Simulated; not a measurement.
Someone proposes this structure and relaxes it. [boron monoxide dimer]+ (intended: bonds O1–B2, B2–B3, B3–O4), positions of O1 and B3 exchanged.

```xyz
4

O      0.8013     0.0130     0.1126
B     -0.8014    -0.0129    -0.1125
B     -1.9775    -0.0312    -0.2799
O      1.9776     0.0312     0.2798
```
Charge +1, spin multiplicity 2.

Method: r2SCAN0/def2-TZVP, unrestricted as run.

After 7 energy evaluations the energy has fallen by 114.7 kcal/mol and it keeps the bonding that the shown geometry already has, which is not the intended one. The end point (C∞v): minimum.

Final geometry:
Bonds (Å): O1–B2 1.237, O1–O4 1.258, B2–B3 1.592; angles (°): B2–O1–O4 179.9, O1–B2–B3 180.0.

Another start of this set ends 141.5 kcal/mol lower at this level (the intended structure, bonds O1–B2, B2–B3, B3–O4; D∞h). The linear C∞v end point reached here has bending modes that are not degenerate, as happens for one component of a Π or Δ state; one real determinant describes such a state only in part. Its <S²> is 1.52 against 0.75 for a pure state, so the energy is that of a mixture of spin states. The multiplicity was held at 2; other spin states were not compared, and one may lie lower. Bonds are judged by distance (1.2 times the sum of covalent radii, 1.32 for bridging hydrogen, 1.5 where pieces are held stiffly; atoms across a flat four-ring of two O, N, S or halogen bridges, and doubly bridged s-block atoms, are not joined).
